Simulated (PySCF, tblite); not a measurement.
Isomers of C5H3FO. Computed with GFN2-xTB (tblite): harmonic, unscaled wavenumbers at the GFN2-xTB geometry, gas phase. Against measured fundamentals such values can be off by several per cent, at times by over 20. One conformer each.

Electronic energies: PBE0/pcSseg-1 single points on the GFN2-xTB geometries (PySCF, gas phase).

| SMILES | electronic energy, lowest = 0 (kcal/mol) |
| --- | --- |
| C#CCC(F)=C=O | 17.2 |
| C=Cc1c(F)c1=O | 0.0 |
| O=CC1=CC/1=C/F | 21.5 |

Problem. How do GFN2-xTB zero-point energies change the relative energies?

Solution. 
| SMILES | ZPE (kcal/mol) | of it from modes above 1550 cm⁻¹ | electronic (kcal/mol) | with ZPE, lowest = 0 (kcal/mol) | lowest mode (cm⁻¹) | rings |
| --- | --- | --- | --- | --- | --- | --- |
| C=Cc1c(F)c1=O | 39.1 | 21.1 | 0.0 | 0.0 | 76 | 1 |
| C#CCC(F)=C=O | 38.4 | 19.9 | 17.2 | 16.5 | 36 | 0 |
| O=CC1=CC/1=C/F | 38.0 | 20.6 | 21.5 | 20.4 | 47 | 1 |

The zero-point energies span 1.1 kcal/mol, from `O=CC1=CC/1=C/F` to `C=Cc1c(F)c1=O`. The order is unchanged.

Problem. And how do the electronic energies of GFN2-xTB itself compare?

Solution. `C=Cc1c(F)c1=O` 0.4; `C#CCC(F)=C=O` 0.0; `O=CC1=CC/1=C/F` 16.2 kcal/mol, lowest = 0. Against the energies above, taken from the same isomer `C=Cc1c(F)c1=O`, the largest difference is 17.6 kcal/mol.

Problem. What do entropy and thermal enthalpy add at 298.15 K and 1 bar (rigid rotor, harmonic oscillator, one conformer each)?

Solution. 
```csv
SMILES,point group,symmetry number,S (cal/(mol K)),H − H(0) (kcal/mol),ZPE + H − H(0) − TS (kcal/mol)
C=Cc1c(F)c1=O,Cs,1,82.7,4.90,19.4
C#CCC(F)=C=O,C1,1,86.8,5.35,17.9
O=CC1=CC/1=C/F,Cs,1,84.8,5.07,17.8
```

Wall times with 10 atoms in the input: PBE0/pcSseg-1 NMR shielding in PySCF (3 runs), 17 to 25 s each. They ran on one thread of Arm Neoverse N1. The hosts were shared, so the times are rough.
